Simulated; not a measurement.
Relaxation of a periodic cell of 13 atoms, W4S8Cl (surface 2H-WS2 monolayer, adsorbate Cl), to a largest force component of 0.03 eV/Å in at most 60 steps.

Computed with DFT PBE-D3(BJ), scalar-relativistic, plane waves, PAW. Settings: PAW set soft_1, cutoff 420 eV, k mesh 3x3x1, gaussian smearing 0.05 eV, spin collinear.

```xyz
13
Lattice="6.3600 0.0000 0.0000 -3.1800 5.5079 0.0000 0.0000 0.0000 16.1500" Properties=species:S:1:pos:R:3
W 0.000 0.000 2.575
S 1.590 0.918 4.150
S 1.590 0.918 1.000
W -1.590 2.754 2.575
S 0.000 3.672 4.150
S 0.000 3.672 1.000
W 3.180 0.000 2.575
S 4.770 0.918 4.150
S 4.770 0.918 1.000
W 1.590 2.754 2.575
S 3.180 3.672 4.150
S 3.180 3.672 1.000
Cl 3.242 0.020 5.310
```

Q: Where does it end, and by what steps?

A: It converged. The force dipped under the threshold on the way, but the program's further checks kept it going. Limits of this set-up: coarse k mesh, slab without dipole correction. After 14 steps the energy has fallen by 5.225 eV; Cl13 moved furthest, 1.95 Å. The start is strongly strained (largest force component 10 eV/Å), so its close contacts needn't be bonds. Parted: S2–Cl13 (2.21 → 3.94 Å), S5–Cl13 (2.19 → 3.92 Å), W7–Cl13 (2.74 → 4.31 Å).

```
step  energy less start (eV)  largest force component (eV/Å)  accepted
   0                  0.0000                           9.674       yes
   1                 -2.1583                           6.594       yes
   2                 -3.3975                           4.318       yes
   3                 -4.1635                           2.653       yes
   4                 -4.6406                           1.479       yes
   5                 -4.9021                           0.677       yes
   6                 -5.0304                           0.368       yes
   7                 -5.1180                           0.267       yes
   8                 -5.1713                           0.176       yes
   9                 -5.2041                           0.100       yes
  10                 -5.2193                           0.036       yes
  11                 -5.2241                           0.020       yes
  12                 -5.2246                           0.018       yes
  13                 -5.2248                           0.009       yes
  14                 -5.2249                           0.003       yes
```

```xyz
13
Lattice="6.3600 0.0000 0.0000 -3.1800 5.5079 0.0000 0.0000 0.0000 16.1500" Properties=species:S:1:pos:R:3
W -0.118 -0.066 2.487
S 1.473 0.851 4.062
S 1.473 0.854 0.919
W -1.707 2.686 2.487
S -0.117 3.606 4.062
S -0.115 3.604 0.919
W 3.064 -0.066 2.487
S 4.653 0.850 4.009
S 4.653 0.851 0.903
W 1.473 2.687 2.493
S 3.064 3.606 4.063
S 3.061 3.604 0.919
Cl 4.645 0.822 6.398
```

Whether the end is a true minimum wasn't checked by a vibrational analysis.

Run time: 100 s on 4 threads of INTEL(R) XEON(R) PLATINUM 8581C CPU @ 2.10GHz (Emerald Rapids), on a shared host, peak memory 1.3 GiB.
